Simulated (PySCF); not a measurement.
C4H2Au2S3, SMILES [Au][S]c1ccc([S][Au])s1, multiplicity 1.

Coordinates come from a B3LYP-D3(BJ)/def2-SVP optimisation. The spin state was assumed, not searched. The def2 effective core potentials stand for the cores of Au; spin–orbit coupling is left out. The values are those of a single conformer.

Two levels are set side by side: TDA-PBE/def2-SVPD (PySCF) and TDA-ωB97X/def2-SVPD (PySCF). Vertical, same geometry. The lowest singlet is HOMO−1→LUMO 97 % with PBE and HOMO→LUMO 45 %, HOMO−1→LUMO+1 24 %, HOMO−2→LUMO 17 % with the other functional; states are paired by order. Differences are taken from unrounded values.

```
quantity                               TDA-PBE
-------------------------------------  -------
lowest singlet excitation (eV)            1.49
lowest triplet excitation (TDA) (eV)      1.17
first bright state (f over 0.05) (eV)     1.67
its oscillator strength                   0.08
```

**Question.** These are the TDA-PBE values. What does TDA-ωB97X give? (An estimate is asked for; the answer gives what the named calculation found.)

**Answer.** 
```csv
quantity,TDA-ωB97X,TDA-PBE minus TDA-ωB97X
lowest singlet excitation (eV),2.48,-0.99
lowest triplet excitation (TDA) (eV),1.84,-0.67
first bright state (f over 0.05) (eV),2.48,-0.82
its oscillator strength,0.20,-0.11
```

A lower first singlet is the usual sign of a functional without exact exchange. Differences between two approximate levels are no errors against the true value.

Rough cost on one machine, each run with all the roots and properties that it gave: TDA-ωB97X against TDA-PBE about 5 times.
